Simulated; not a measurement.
Reaction (SMILES): C[SiH](Cl)N[SiH3] -> [CH2][Si@H](Cl)N[SiH3] + H atom (the C-H bond at the site shown breaks; other sites are not compared here)
Structures are relaxed separately at B3LYP-D3(BJ)/def2-TZVP, one conformer each, not searched for the lowest.
Geometry of the first species:
SMILES: C[SiH](Cl)N[SiH3]
```xyz
13

Si     0.6194     0.4621    -0.5705
C      1.5142    -1.1142    -0.9724
Cl     1.2633     1.0615     1.3231
N     -1.0862     0.2670    -0.6236
Si    -2.0752    -0.9955     0.0393
H      0.9671     1.5715    -1.4799
H      1.2335    -1.4690    -1.9662
H      2.5924    -0.9485    -0.9526
H      1.2811    -1.8954    -0.2481
H     -1.5857     1.1041    -0.8959
H     -2.8239    -0.5511     1.2391
H     -1.1775    -2.1096     0.4098
H     -3.0628    -1.4643    -0.9619
```

Property: bond dissociation energy (electronic energy difference), in eV. Valence correlation only, unless marked. UHF or UKS for open shells. No spin-orbit coupling. No relativistic terms. CBS(X,Y): correlation extrapolated as X^-3; Hartree-Fock from the larger set.

Level to compare with: CCSD(T)/CBS(cc-pV(T+d)Z,cc-pV(Q+d)Z), 4.72 eV. It is a level with limits of its own, and the differences hold the functionals' basis error too.

Problem. Rank these functionals by how close they come to CCSD(T)/CBS(cc-pV(T+d)Z,cc-pV(Q+d)Z), closest first: B3LYP/def2-TZVPD; HSE06/def2-TZVPD; SVWN5/def2-TZVPD.

Solution. B3LYP/def2-TZVPD (global hybrid, 4.60 eV, difference -0.12), HSE06/def2-TZVPD (screened hybrid, 4.56 eV, difference -0.16), SVWN5/def2-TZVPD (LDA, 5.13 eV, difference 0.41)
